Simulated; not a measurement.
Spin states of IrH, started linear. Each multiplicity (1, 3, 5) was relaxed separately, from its own r2SCANh/def2-TZVP with def2 ECPs geometry; that of the singlet:

```xyz
2

Ir    -0.0212     0.0542    -0.7699
H      0.0212    -0.0542     0.7699
```

Charge 0. Energies are electronic, without zero-point terms. Only these multiplicities were tried. The multiplicity alone is fixed; the spatial state is the one that the search reached.

Results with CCSD(T)/def2-TZVP with def2 ECPs (restricted for the singlet, unrestricted otherwise):

| state | ΔE (kcal/mol) | <S²> of the reference | point group | bonding | Hessian |
|---|---|---|---|---|---|
| singlet | 20.3 | 0.00 | C∞v | same bonds | minimum |
| triplet | 0.0 | 2.03 | C∞v | same bonds | minimum |
| quintet | 39.8 | 6.01 | C∞v | same bonds | minimum |

- singlet: Bonds (Å): Ir1–H2 1.540.
- triplet: Bond lengths (Å): Ir1–H2 1.550.
- quintet: Bond lengths (Å): Ir1–H2 1.704.

Frozen orbitals beyond the core potentials: 0. Spin–orbit coupling is left out, which matters for heavy atoms.
singlet: The log notes that the restricted HF determinant, a minimum among restricted ones, is lowered by spin polarisation, as is common in HF with low-lying triplets, stretched bonds or diradicals.
singlet: A triplet lies lower and the symmetry allows degenerate orbitals, so this restricted singlet may rest on one determinant of a state that needs two.
